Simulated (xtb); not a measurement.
Someone meant to run GFN2-xTB with ALPB(water) in xtb on C4H11O2 (SMILES COCC[OH+]C), charge +1, singlet, at a GFN2-xTB geometry.

xtb was given this input:
```
$ xtb mol.xyz --gfn 2 --chrg 1 --uhf 0 --alpb water --json

# file mol.xyz
17

C    -2.15155968   -1.05435310   -0.18700047
O    -1.03706568   -0.60282853    0.56491278
C    -0.74096859    0.75977972    0.44396047
C     0.32326333    1.03534935   -0.63017207
O     1.64623900    0.69231972   -0.08650531
C     1.87356508   -0.73366169    0.08883428
H    -3.06051875   -0.52494889    0.10758144
H    -2.25908821   -2.11062448    0.04540578
H    -1.99283928   -0.93152040   -1.26253072
H    -0.35610810    1.09864137    1.41167953
H    -1.63596451    1.34445172    0.20391310
H     0.35300515    2.09951916   -0.86576621
H     0.13060297    0.44812033   -1.53217384
H     2.34477065    1.05032971   -0.67154185
H     2,80548219   -0.85117473    0.63889335
H     1.04210989   -1.13125798    0.67311258
H     1.92936068   -1.25015116   -0.86956641
```

It wrote (shortened):

```
   ID    Z sym.   atoms
    1    6 C      1, 3, 4, 6
    2    8 O      2, 5
    3    1 H      7-17

           -------------------------------------------------
          |                Calculation Setup                |
           -------------------------------------------------

           -------------------------------------------------
          |                 G F N 2 - x T B                 |
           -------------------------------------------------

      * Solvation model:               ALPB
        Solvent                        water
        Parameter file                 internal GFN2-xTB/ALPB
        Dielectric constant                8.0200E+01
        Reference state                gsolv [1 M gas/solution]
        Free energy shift                  1.0808E-03 Eh       6.7819E-01 kcal/mol
        Temperature                        2.9815E+02 K
        Density                            1.0000E+00 kg/L
        Solvent mass                       1.8000E+01 g/mol
        Interaction kernel             P16
        Born radius scaling (c1)           1.4744E+00
        Born radii integrator          GBOBC
        Born offset                        0.0000E+00 a0       0.0000E+00 AA
        H-bond correction              true
        Ion screening                  false
        Surface tension                    1.0000E-05 Eh       1.5569E+01 dyn/cm
        Grid points                               230 per atom

          ...................................................
          :                      SETUP                      :
          :.................................................:
          :  # basis functions                  35          :
          :  # atomic orbitals                  35          :
          :  # shells                           23          :
          :  # electrons                        38          :
          :  max. iterations                   250          :
          :  Hamiltonian                  GFN2-xTB          :
          :  restarted?                      false          :
          :  GBSA solvation                   true          :
          :  PC potential                    false          :
          :  electronic temp.          300.0000000     K    :
          :  accuracy                    1.0000000          :
          :  -> integral cutoff          0.2500000E+02      :
          :  -> integral neglect         0.1000000E-07      :
[...]
         :: total energy             -21.254971123117 Eh    ::
[...]
 Mol. α(0) /au        :         59.584687

Wiberg/Mayer (AO) data.
largest (>0.10) Wiberg bond orders for each atom

 ---------------------------------------------------------------------------
     #   Z sym  total        # sym  WBO       # sym  WBO       # sym  WBO
 ---------------------------------------------------------------------------
     1   6 C    3.943 --     2 O    0.982     7 H    0.979     8 H    0.979
                             9 H    0.978
     2   8 O    2.074 --     3 C    0.991     1 C    0.982
     3   6 C    3.945 --     4 C    0.998     2 O    0.991    11 H    0.961
                            10 H    0.957
     4   6 C    3.880 --     3 C    0.998    13 H    0.963    12 H    0.962
                             5 O    0.890
     5   8 O    2.589 --     4 C    0.890     6 C    0.880    14 H    0.779
     6   6 C    3.587 --    17 H    0.977     5 O    0.880    15 H    0.846
                            16 H    0.843
     7   1 H    0.999 --     1 C    0.979
     8   1 H    0.995 --     1 C    0.979
     9   1 H    0.997 --     1 C    0.978
    10   1 H    0.991 --     3 C    0.957
    11   1 H    0.996 --     3 C    0.961
    12   1 H    0.985 --     4 C    0.962
    13   1 H    0.987 --     4 C    0.963
    14   1 H    0.798 --     5 O    0.779
    15   1 H    0.942 --     6 C    0.846
    16   1 H    0.953 --     6 C    0.843
    17   1 H    0.989 --     6 C    0.977
 ---------------------------------------------------------------------------

Topologies differ in total number of bonds
Writing topology from bond orders to xtbtopo.mol

molecular dipole:
                 x           y           z       tot (Debye)
 q only:        2.276       0.885      -0.863
   full:        2.023       1.012      -1.078       6.369
molecular quadrupole (traceless):
                xx          xy          yy          xz          yz          zz
 q only:        8.464       2.828      -1.463      -1.493      -2.322      -7.001
  q+dip:        7.409       3.620      -2.286      -3.334      -1.899      -5.124
   full:        7.725       3.673      -1.680      -2.714      -2.293      -6.045

           -------------------------------------------------
          | TOTAL ENERGY              -21.254971123117 Eh   |
          | GRADIENT NORM               3.221981939243 Eh/α |
          | HOMO-LUMO GAP               8.368411492466 eV   |
           -------------------------------------------------

normal termination of xtb
```

Q: Find the mistake and give the fix.

A: A coordinate of atom 15 has a decimal comma. The run ends without an error, but with the wrong result: -21.25497 Eh against -21.92010 Eh for the correct input (417.4 kcal/mol). Signs: gap 8.37 eV in place of 8.24 eV; gradient norm 3.222 Eh/bohr in place of 0.020 Eh/bohr. Mend: use a decimal point.
```diff
-H     2,80548219   -0.85117473    0.63889335
+H      2.80548219    -0.85117473     0.63889335
```
